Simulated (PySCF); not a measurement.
Trends in electronic spectra. Method: TDDFT CAM-B3LYP/def2-SVPD, vertical, gas phase, core orbitals frozen in the response in PySCF 2.14.0, density-fitted response routines. Geometries: PBE0-D3(BJ)/def2-SVP; one conformer of each isolated species. Triplets are in the Tamm–Dancoff approximation. Relativistic effects are left out although some hold elements past zinc.

Task: Rank by computed S1–T1 gap, highest first.
A. `C[C@@H]1CC2(CC2)[C@H]1B(O)O`
B. `c1csc(C2CC2)c1`
C. `C=C[P@@](C)(=[Se])C(C)C`
D. `CC1=CC=C(S)C=C1`
E. `CC(C)C=O`

Result: B (1.82 eV), D (1.13 eV), E (0.60 eV), C (0.38 eV), A (0.11 eV).

| SMILES | S1−T1 (eV) | S1 (eV) | T1 (eV) | S1 mainly | T1 mainly | f(S1) |
| --- | --- | --- | --- | --- | --- | --- |
| c1csc(C2CC2)c1 | 1.82 | 5.36 | 3.54 | H→L (96%) | H→L (92%) | 0.177 |
| Cc1ccc(S)cc1 | 1.13 | 4.88 | 3.76 | H→L (81%) | H→L+1 (70%) | 0.014 |
| CC(C)C=O | 0.60 | 4.32 | 3.73 | H→L (92%) | H→L (91%) | 0.000 |
| C=C[P@@](C)(=[Se])C(C)C | 0.38 | 4.61 | 4.23 | H-1→L (95%) | H-2→L (69%) | 0.001 |
| C[C@@H]1CC2(CC2)[C@H]1B(O)O | 0.11 | 7.03 | 6.92 | H→L (75%) | H→L (64%) | 0.015 |

H and L stand for HOMO and LUMO. For `Cc1ccc(S)cc1` and `C=C[P@@](C)(=[Se])C(C)C` the leading configurations of S1 and T1 differ. Singlets come from full response and triplets from the Tamm–Dancoff approximation.

Cost: 5 timed runs behind this (TDDFT CAM-B3LYP/def2-SVPD; inputs of 13 to 23 atoms) took 36 s to 7.7 min of wall time each (median 2.1 min), on one thread of Arm Neoverse V1 (where recorded). Some hosts were shared with other jobs.
